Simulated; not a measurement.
Consider the formal exchange of groups at the Al–Si bond: `[CH3][AlH][SiH](F)[SiH3]` + dimethyl ether → `CO[CH2][AlH][CH3]` + `F[SiH2][SiH3]`.

Isolated molecules relaxed with PBE0-D4/def2-TZVP; ΔE leaves out vibrations. CCSD(T)/CBS is the MP2 limit (def2-TZVPP, def2-QZVPP) plus CCSD(T) − MP2 in def2-TZVPP, frozen cores. Functionals use def2-TZVPP. B3LYP here is the variant with VWN-RPA as its local correlation; programs differ in this. Each species was taken in one conformer, which may not be the lowest.

```tsv
level	ΔE (kJ/mol)	difference from CCSD(T)/CBS
LDA (SPW92)	27.8	3.6
BHLYP-D4	25.4	1.2
PBE	35.6	11.4
B3LYP	26.8	2.6
BHLYP	25.1	0.9
CAM-B3LYP	21.6	-2.6
CCSD/def2-TZVPP	24.5	0.3
CCSD(T)/def2-TZVPP	24.0	-0.2
MP2/CBS(def2)	18.5	-5.7
CCSD/CBS(def2)	24.6	0.4
CCSD(T)/CBS	24.2	0
```

Largest T1 diagnostic among the species: 0.012.

Leaving LDA and LC-ωPBE aside and taking each functional with its dispersion term where it has one, the values, not all of them listed here, spread over 17.3 kJ/mol, from ωB97M-V to HSE06-D4. LDA lies −7.8 kJ/mol from PBE without D4.

CCSD(T)/CBS has its own doubt, a few kJ/mol and more with outer-core shells, so smaller differences from it don't rank the levels.

Wall times of runs on species here (8 to 14 atoms): HSE06-D4/def2-TZVPP single point, 1.6 s on 2 threads; CCSD(T)/def2-TZVPP single point (4 runs), 13 s to 4.5 min each on 2 to 4 threads. They ran on Arm Neoverse V1 or Arm Neoverse V2 (where recorded). Some hosts were shared, and the program was a development build.
